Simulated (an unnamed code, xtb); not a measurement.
## Two isomers of C5H8BN

Structure a: `B[C@H]1C[C@@H](C#N)C1`, a singlet. Structure b: `B[C@@H]1CC[C@H]1C#N`, a singlet. Both are isolated molecules in the gas phase, relaxed with B3LYP-D3(BJ)/def2-SVP; the shapes shown needn't be the lowest conformers.

a (Å):

```xyz
15

C     0.4801   -0.1277   -0.4675
C    -0.0154   -0.3751    0.9882
C    -1.4100   -0.7584    0.4081
C    -2.5996   -0.2623    1.0866
C    -1.0024   -0.0996   -0.9439
B     1.5087    0.9775   -0.8348
N    -3.5320    0.1688    1.6244
H     2.4012    1.2619   -0.0711
H     1.4591    1.5285   -1.9092
H     0.9693   -1.0524   -0.8491
H    -0.0648    0.5517    1.5780
H     0.4933   -1.1457    1.5844
H    -1.4961   -1.8511    0.2963
H    -1.3966    0.9236   -1.0290
H    -1.2640   -0.6552   -1.8554
```

b (Å):

```yaml
atoms:
  - { symbol: C, position_ang: [0.3014, 1.0018, -0.1968] }
  - { symbol: C, position_ang: [1.5606, 0.1009, 0.0215] }
  - { symbol: C, position_ang: [0.7796, -0.6921, 1.0958] }
  - { symbol: C, position_ang: [-0.5475, -0.0767, 0.5611] }
  - { symbol: C, position_ang: [-1.5346, 0.3853, 1.5255] }
  - { symbol: B, position_ang: [-0.0905, 1.5399, -1.6020] }
  - { symbol: N, position_ang: [-2.2934, 0.7843, 2.3064] }
  - { symbol: H, position_ang: [-1.2279, 1.4838, -2.0039] }
  - { symbol: H, position_ang: [0.7570, 2.0441, -2.3001] }
  - { symbol: H, position_ang: [0.3921, 1.9046, 0.4422] }
  - { symbol: H, position_ang: [2.4820, 0.6069, 0.3418] }
  - { symbol: H, position_ang: [1.7922, -0.5117, -0.8636] }
  - { symbol: H, position_ang: [0.8490, -1.7890, 1.0785] }
  - { symbol: H, position_ang: [0.9982, -0.3356, 2.1128] }
  - { symbol: H, position_ang: [-1.0440, -0.7545, -0.1519] }
```

Task: Estimate E(b) − E(a) at the level CCSD(T)/def2-SVP + ΔMP2/def2-TZVPP.

Result: Too close to call at this level: CCSD(T)/def2-SVP + ΔMP2/def2-TZVPP gives E(b) − E(a) = −1.49 kJ/mol.

How the difference moves with the method:

```json
{"level": "GFN2-xTB", "geometry": "GFN2-xTB", "E(b) − E(a) (kJ/mol)": "−2.87", "departure from the last row (kJ/mol)": "−1.37", "job, with rough time for the two": "optimisation"}
{"level": "HF/STO-3G", "geometry": "GFN2-xTB", "E(b) − E(a) (kJ/mol)": "−0.51", "departure from the last row (kJ/mol)": "+0.98", "job, with rough time for the two": "single point, 0.38 s"}
{"level": "r2SCAN-D4/def2-SVP", "geometry": "GFN2-xTB", "E(b) − E(a) (kJ/mol)": "−1.50", "departure from the last row (kJ/mol)": "0.00", "job, with rough time for the two": "single point, 3.2 s"}
{"level": "B3LYP-D3(BJ)/def2-SVP", "geometry": "B3LYP-D3(BJ)/def2-SVP", "E(b) − E(a) (kJ/mol)": "−1.32", "departure from the last row (kJ/mol)": "+0.17", "job, with rough time for the two": "optimisation, 64 s"}
{"level": "HF/def2-SVP", "geometry": "B3LYP-D3(BJ)/def2-SVP", "E(b) − E(a) (kJ/mol)": "−0.56", "departure from the last row (kJ/mol)": "+0.93", "job, with rough time for the two": "part of the CCSD(T) run"}
{"level": "MP2/def2-SVP", "geometry": "B3LYP-D3(BJ)/def2-SVP", "E(b) − E(a) (kJ/mol)": "−1.95", "departure from the last row (kJ/mol)": "−0.45", "job, with rough time for the two": "part of the CCSD(T) run"}
{"level": "CCSD(T)/def2-SVP", "geometry": "B3LYP-D3(BJ)/def2-SVP", "E(b) − E(a) (kJ/mol)": "−1.76", "departure from the last row (kJ/mol)": "−0.27", "job, with rough time for the two": "single point"}
{"level": "CCSD(T)/def2-SVP + ΔMP2/def2-TZVPP", "geometry": "B3LYP-D3(BJ)/def2-SVP", "E(b) − E(a) (kJ/mol)": "−1.49", "departure from the last row (kJ/mol)": "", "job, with rough time for the two": "single point, 54 s"}
```

As drawn, both hold the same kinds of bond in the same numbers.

The largest departure from CCSD(T)/def2-SVP + ΔMP2/def2-TZVPP is that of GFN2-xTB, 1.37 kJ/mol. The last row adds to CCSD(T) the change of the MP2 difference between the two basis sets, here +0.27 kJ/mol.

With thermal terms from frequencies at re-optimised GFN2-xTB minima (ideal gas, soft modes damped towards free rotors, one conformer each, 298.15 K, 1 atm): the zero-point term adds −0.08 kJ/mol; ΔH is −1.42 and ΔG −2.21 kJ/mol.

The correlated steps freeze 7 core orbitals. Programs: unnamed code, xtb 6.7.1; the last row on 2 threads of Intel(R) Xeon(R) 6975P-C (Granite Rapids) on a shared host.
